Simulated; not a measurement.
Two isomers of C3H9NSi: A = `C=C[SiH2]CN`, B = `C/N=C(\C)[SiH3]`.

Program: an electronic-structure code. Geometries: PBE0-D4/def2-TZVP. ΔE: electronic, gas phase. CCSD(T)/CBS adds triple-zeta CCSD(T) − MP2 to the extrapolated MP2 energy (def2 sets, frozen cores). DFT in def2-TZVPP. B3LYP here is the variant with VWN-RPA as its local correlation; programs differ in this. One conformer a species, not always the lowest.

A:

Z-matrix (Å, degrees):
```
Si
C 1 1.862
C 1 1.891 2 110.8
H 1 1.492 2 108.0 3 -123.2
H 1 1.493 2 109.4 3 118.2
C 2 1.331 1 123.2 3 117.6
H 2 1.090 1 119.2 3 -62.1
N 3 1.467 1 114.7 2 59.8
H 3 1.095 1 109.7 2 -62.6
H 3 1.095 1 109.6 2 -177.7
H 6 1.087 2 121.6 1 0.9
H 6 1.087 2 122.3 1 -179.4
H 8 1.013 3 110.6 1 -61.8
H 8 1.013 3 110.6 1 56.3
```

B:

```xyz
14

C    -0.580    1.925   -0.600
N    -0.665    0.898    0.415
C    -0.038   -0.195    0.232
C     0.800   -0.506   -0.979
Si   -0.204   -1.481    1.603
H    -1.145    2.800   -0.280
H     0.457    2.233   -0.785
H    -0.991    1.582   -1.558
H     0.201   -0.439   -1.893
H     1.617    0.216   -1.079
H     1.236   -1.505   -0.931
H    -1.065   -0.973    2.695
H     1.151   -1.819    2.126
H    -0.774   -2.735    1.034
```

(1) Which isomer does CCSD(T)/CBS put lower? Give the gap. (Best estimate.)

(2) Give E(B) − E(A) in kcal/mol with MP2/def2-TZVPP, B2PLYP, r2SCAN-D4, PBE-D4, ωB97M-V, PBE0-D4, B3LYP-D4. (Estimate.)

Largest T1 diagnostic: 0.012.

Answers

(1) Computed: A, by 3.9 kcal/mol.

(2) The calculation gave: MP2/def2-TZVPP 2.8, B2PLYP 2.7, r2SCAN-D4 2.3, PBE-D4 1.9, ωB97M-V 3.5, PBE0-D4 2.9, B3LYP-D4 2.4. None reverses the order clearly.

In def2-TZVPP, CCSD(T) changes the Hartree–Fock value by −0.9 kcal/mol (the triples alone add −0.5 kcal/mol) and MP2 changes it by −0.8 kcal/mol. From PBE to PBE0 (25 % exact exchange), in def2-TZVPP and without D4, E(B) − E(A) moves by +1.0 kcal/mol.

Wall times of runs on species here (14 atoms): PBE-D4/def2-TZVPP single point (2 runs), 3.1 to 4.9 s each; r2SCAN-D4/def2-TZVPP single point (2 runs), 6 to 7 s each; B3LYP-D4/def2-TZVPP single point (2 runs), 6 to 8.5 s each; wB97M-V/def2-TZVPP single point (2 runs), 14 to 17 s each; PBE0-D4/def2-TZVP relaxation (2 runs), 54 to 72 s each; PBE0-D4/def2-TZVP vibrational analysis, 6.5 min. They ran on 4 threads of Arm Neoverse V1 (where recorded). Some hosts were shared with other jobs. The program was a development build.
